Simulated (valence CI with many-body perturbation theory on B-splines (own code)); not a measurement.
Results of a calculation; reference values are marked as such.
## From CI to CI+MBPT in Mc LXXIV

Method: relativistic CI+MBPT: six valence electrons over a frozen Dirac-Fock core [Kr], a basis of 7 s, 7 p, 8 d, 6 f, 4 g, 1 h functions for each j, with the one-electron correlation potential Σ1, the two-electron term Σ2, the three-electron term Σ3, Breit, model QED; selected CI, second order for the rest, scaled by the run's own slope (own B-spline code, finite nucleus).

The last digits are not significant, and no measured levels were compared; by estimate large intervals hold to a few tenths of a per cent, small ones and those within an open d or f shell to about a per cent. Among the levels kept, up to 480 cm⁻¹ of a level comes from second order outside the variational space, and about a tenth of that is noise between levels of different J, which matters for small intervals. The list stops below the first excitations out of the core. Only levels of the ground parity were solved; by the run's estimate the other parity begins above the list, which can be wrong where configurations are misplaced. The start configuration was taken from a lighter ion of the sequence.

Each rung adds one term. CI alone is the Dirac-Coulomb CI over the frozen core; QED comes last and gives the full result, which names the levels. Energies are above (4d3/2^4 4d5/2^2) J=4 on the same rung, in cm⁻¹.

Levels are named by their leading jj configuration (3d3/2^4 stands for four electrons in 3d with j = 3/2), which in mixed levels can hold well under half, so a name can repeat and another be missing. Letters in brackets count levels of one name in rising energy.

| Level | CI alone | Σ1 | Σ2 | Σ3 | Breit | QED | Full |
| --- | --- | --- | --- | --- | --- | --- | --- |
| (4d3/2^4 4d5/2^2) J=2 | 45027 | +2 | +526 | -1343 | +2883 | -3 | 47093 |
| (4d3/2^4 4d5/2^2) J=0 | 161064 | +8 | +3402 | -2874 | +6037 | -21 | 167616 |
| (4d3/2^3 4d5/2^3) J=3 [a] | 1393550 | +2835 | +6616 | +136 | -17656 | +2740 | 1388220 |
| (4d3/2^3 4d5/2^3) J=4 [a] | 1397390 | +2834 | +5347 | +128 | -19428 | +2772 | 1389050 |
| (4d3/2^3 4d5/2^3) J=1 [a] | 1420220 | +2833 | +8038 | -694 | -15488 | +2718 | 1417620 |
| (4d3/2^3 4d5/2^3) J=5 | 1452630 | +2846 | +3363 | -757 | -23664 | +2736 | 1437160 |
| (4d3/2^3 4d5/2^3) J=6 | 1459800 | +2854 | +2334 | -838 | -27057 | +2720 | 1439810 |
| (4d3/2^3 4d5/2^3) J=2 [a] | 1487960 | +2840 | +5854 | -2450 | -18147 | +2732 | 1478790 |
| (4d3/2^3 4d5/2^3) J=3 [b] | 1500370 | +2847 | +4852 | -1786 | -19846 | +2736 | 1489170 |
| (4d3/2^3 4d5/2^3) J=0 | 1542250 | +2846 | +4366 | -2296 | -18036 | +2711 | 1531840 |
| (4d3/2^3 4d5/2^3) J=1 [b] | 1578530 | +2852 | +5010 | -2847 | -14578 | +2716 | 1571680 |
| (4d3/2^3 4d5/2^3) J=4 [b] | 1587550 | +2858 | +4041 | -3145 | -20188 | +2770 | 1573890 |
| (4d3/2^3 4d5/2^3) J=3 [c] | 1589750 | +2853 | +4061 | -3078 | -17873 | +2732 | 1578450 |
| (4d3/2^3 4d5/2^3) J=2 [b] | 1592790 | +2860 | +5035 | -3102 | -17225 | +2741 | 1583100 |

The middle columns are the shifts that each term adds.

(1) How does the ionisation energy move along the ladder, and which term matters most?

## Answers

(1) CI alone 5646.5, + Σ1 5649.4, + Σ2 5654.6, + Σ3 5654.3, + Breit 5650.2, + QED 5650.1 eV. The largest step is Σ2, 5.1 eV.

Cost: the run behind this took 10 min on one thread of Intel Xeon at 2.3 GHz. The host was shared with other jobs, which can slow a run.
